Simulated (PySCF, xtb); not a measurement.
Ga2(mu-Cl)2(H)4 (Cl2Ga2H4), SMILES [Cl][GaH2].[Cl][GaH2] (of the two monomers; the molecule is their bridged dimer), neutral, multiplicity 1.

Harmonic wavenumbers (cm⁻¹) from GFN2-xTB (xtb 6.7.1) at its own minimum, in rising order: 63, 106, 183, 245, 251, 278, 363, 364, 395, 409, 489, 545, 667, 669, 1704, 1707, 1711, 1719.

### Question
What does B3LYP-D3(BJ)/def2-SVP (PySCF) give at its own minimum? (An estimate is asked for; the answer gives what the named calculation found.)

### Answer
18, 134, 179, 268, 275, 289, 442, 443, 452, 473, 642, 694, 705, 720, 2007, 2010, 2028, 2030. Paired by order, the mean absolute difference is 113 cm⁻¹ and the zero-point energies are 17.0 and 19.7 kcal/mol.
